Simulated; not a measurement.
Charge is removed step by step from the 6s1/2 level of Rn+, starting from [Hg] 6p5. Method: Dirac Kohn-Sham, PBE, spin-unpolarised, spherical densities, point nucleus; open shells fill j = l - 1/2 first; computed with a radial shooting solver on a logarithmic mesh with Libxc functionals.

removed (e)  E - E(0) (eV)  eigenvalue (eV)  E minus straight line (eV)
0                    0.000          -30.419                       0.000
0.25                 7.930          -33.033                      -1.001
0.5                 16.520          -35.696                      -1.343
0.75                25.782          -38.406                      -1.013
1                   35.727          -41.159                       0.000

Removing the whole electron costs 35.727 eV by Delta-SCF, against 30.419 eV from minus the eigenvalue at the starting occupation. Slater's transition state (half an electron removed) gives 35.696 eV. Integrating minus the eigenvalue over the occupation (Janak's theorem) gives 35.727 eV. The mean slope of the eigenvalue, de/dn, is 10.7 eV per electron.

Run times: 5 timed runs behind this took 0.24 to 0.25 s of wall time each (median 0.25 s), on one thread (processor not recorded).
